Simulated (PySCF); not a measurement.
A TDDFT job was run through a driver script with this input:

```
{"job": {"kind": "uv", "xc": "wB97X-D", "basis": "def2-SVPD", "nstates": 8, "ntriplets": 3}, "charge": 0, "multiplicity": 1}
C      2.399506     2.052954    -0.937904
N      1.673375     1.252099    -0.574838
Al     0.359414    -0.260444    -0.530712
C      1.176497    -1.567260     0.720516
C     -1.175027     0.935497     0.138264
C     -2.054392    -0.250257     0.276805
F     -3.371895    -0.075911     0.053277
F     -1.961171    -0.856420     1.466284
F     -1.679592    -1.221543    -0.633365
H      3.076799     2.797447    -1.266564
H      0.334555    -0.304215    -2.080442
H      1.129112    -1.264829     1.773030
H      2.233446    -1.752158     0.501993
H      0.681529    -2.545479     0.669815
H     -1.226289     1.508008     1.065915
H     -1.603465     1.561456    -0.653485
```

Output:

```
coarse grid: 14632 points
cycle   1  E = -752.4302274583  dE =  1.183e+00  |g| = 9.892e-01  |ddm| = 5.387e+00
cycle   2  E = -752.3973659366  dE =  3.286e-02  |g| = 1.169e+00  |ddm| = 2.070e+00
cycle   3  E = -752.6361188472  dE = -2.388e-01  |g| = 1.577e-01  |ddm| = 1.203e+00
cycle   4  E = -752.6405844017  dE = -4.466e-03  |g| = 7.169e-02  |ddm| = 1.995e-01
cycle   5  E = -752.6416137866  dE = -1.029e-03  |g| = 1.743e-02  |ddm| = 9.473e-02
cycle   6  E = -752.6416776689  dE = -6.388e-05  |g| = 3.495e-03  |ddm| = 2.188e-02
cycle   7  E = -752.6416811204  dE = -3.451e-06  |g| = 5.990e-04  |ddm| = 7.273e-03
final grid: 140136 points
cycle   8  E = -752.7442559846  dE = -1.467e-04  |g| = 9.723e-03  |ddm| = 1.841e-01
cycle   9  E = -752.7442525895  dE =  3.395e-06  |g| = 1.129e-02  |ddm| = 2.445e-02
cycle  10  E = -752.7442737858  dE = -2.120e-05  |g| = 1.680e-03  |ddm| = 9.312e-03
cycle  11  E = -752.7442742770  dE = -4.912e-07  |g| = 7.492e-04  |ddm| = 2.397e-03
cycle  12  E = -752.7442744033  dE = -1.263e-07  |g| = 2.105e-04  |ddm| = 1.315e-03
cycle  13  E = -752.7442744128  dE = -9.533e-09  |g| = 3.145e-05  |ddm| = 2.970e-04
cycle  14  E = -752.7442744133  dE = -4.902e-10  |g| = 1.249e-05  |ddm| = 1.249e-04
converged SCF energy = -752.7442744133

Static polarisability (au): isotropic 83.734, principal 71.738 81.847 97.618

Singlet excitations
state   eV       nm        f      main configurations
  1   5.5504    223.4   0.00922   H-1->L+1 0.83, H-1->L 0.10
  2   5.6221    220.5   0.02774   H-1->L 0.64, H->L+1 0.18, H-1->L+1 0.10
  3   5.6711    218.6   0.00741   H->L 0.89
  4   5.9406    208.7   0.15221   H->L+1 0.76, H-1->L 0.20
  5   7.2782    170.4   0.01762   H-2->L 0.78, H-2->L+1 0.08
  6   7.3133    169.5   0.02498   H-2->L+1 0.82, H-2->L 0.10
  7   7.4338    166.8   0.04914   H->L+2 0.50, H->L+3 0.25, H-1->L+4 0.09
  8   7.4724    165.9   0.02480   H-1->L+2 0.60, H-1->L+3 0.15

Triplet excitations (Tamm-Dancoff, eV): 5.2210 5.4389 5.5175
```

Theory: PySCF, TDDFT wB97X-D/def2-SVPD, vertical, gas phase, core orbitals frozen in the response. The structure is a single GFN2-xTB conformer in the gas phase; no vibrational or solvent corrections.

(1) Which orbital energies lie behind H and L?

(2) What is the gap between the lowest singlet and the lowest triplet?

(3) Give the mean polarisability in Å³.

(4) What is the total energy of state 7 at this geometry?

(5) How much of the mean polarisability do the listed states account for?

(6) Write the structure that the coordinates describe.

Results:

(1) HOMO -9.28 eV and LUMO 0.31 eV, a gap of 9.59 eV; state 1 differs from that by -4.04 eV.

(2) 5.5504 − 5.2210 = 0.3294 eV (full response against Tamm–Dancoff).

(3) 83.73 au × 0.148185 = 12.41 Å³.

(4) -752.74427 + 0.27319 = -752.47108 hartree.

(5) The sum over states Σ f/ΔE² (ΔE in hartree) gives 5.82 au, 7% of the total; the rest comes from higher roots of the same response equations.

(6) `C#[N+][Al@@H-]([CH3])[CH2]C(F)(F)F` (C4H7AlF3N), point group C1.

The SCF starts on a coarse grid; the energy jumps when the final grid takes over, and dE counts afresh there. H and L stand for HOMO and LUMO.

Conformer computed: `[CH:1]#[N+:2][Al@@H-:3]([CH3:4])[CH2:5][C:6]([F:7])([F:8])[F:9]`: C1–N2–Al3–C4 126°, N2–Al3–C5–C6 -175°, Al3–C5–C6–F7 -147°.

The pairwise dispersion term of wB97X-D wasn't added to the energies; at a given geometry it leaves orbitals and properties as they are.

Run time: the TDDFT wB97X-D/def2-SVPD run behind this (16 atoms in its input) took 1.9 min (wall time) on one thread of Intel Xeon at 2.7 GHz, with a peak memory of 1.1 GiB. The host was shared, so the time is rough.
